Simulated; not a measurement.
Results of a calculation; reference values are marked as such.
How relativity changes the ionisation of neutral americium ([Rn] 5f7 7s2) to Am+ ([Rn] 5f7 7s1). Spin-unpolarised spherical Kohn-Sham, PBE, point nucleus unless stated (finite: rms radius 5.9048 fm), a radial shooting solver on a logarithmic mesh with Libxc functionals. A level marked "c x" has the speed of light scaled by that factor and shares open shells by 2j + 1; other Dirac levels either fill j = l - 1/2 first or share by 2j + 1.

| level | E(Am) (hartree) | E(Am+) (hartree) | IE (eV) | HOMO | <r> HOMO (bohr) |
|---|---|---|---|---|---|
| non-rel. | -27700.0638 | -27699.8663 | 5.374 | 7s | 4.793 |
| scalar-rel. | -30390.4240 | -30390.1891 | 6.392 | 5f | 1.366 |
| scalar-rel., finite nucleus | -30366.0902 | -30365.8557 | 6.381 | 5f | 1.365 |
| Dirac, 2j+1 shares | -30520.9178 | -30520.6822 | 6.413 | 5f7/2 | 1.407 |
| Dirac, low j first | -30521.0439 | -30520.8092 | 6.386 | 5f7/2 | 1.426 |
| Dirac, 2j+1 shares, finite nucleus | -30496.0426 | -30495.8073 | 6.403 | 5f7/2 | 1.406 |
| Dirac, c x 2 | -28266.6579 | -28266.4546 | 5.534 | 7s1/2 | 4.654 |
| Dirac, c x 100 | -27700.2777 | -27700.0802 | 5.374 | 7s1/2 | 4.793 |

NIST Atomic Spectra Database: 5.974 eV (measured). The relativistic part of the total energy of Am is -2796 hartree (Dirac, 2j+1 shares, finite nucleus), 10 % of the non-relativistic value. Spin polarisation and multiplet splitting of open shells are left out at every level.

Beside tabulated values, note that relativity, absent from the non-relativistic runs, is large for the heavy elements, and spin-unpolarised runs miss the spin-polarisation part of the exchange energy of open shells, and scalar-relativistic runs lack spin-orbit coupling.

Time and hardware: 16 timed runs behind this took 0.11 to 0.22 s of wall time each (median 0.18 s), on one thread (processor not recorded).
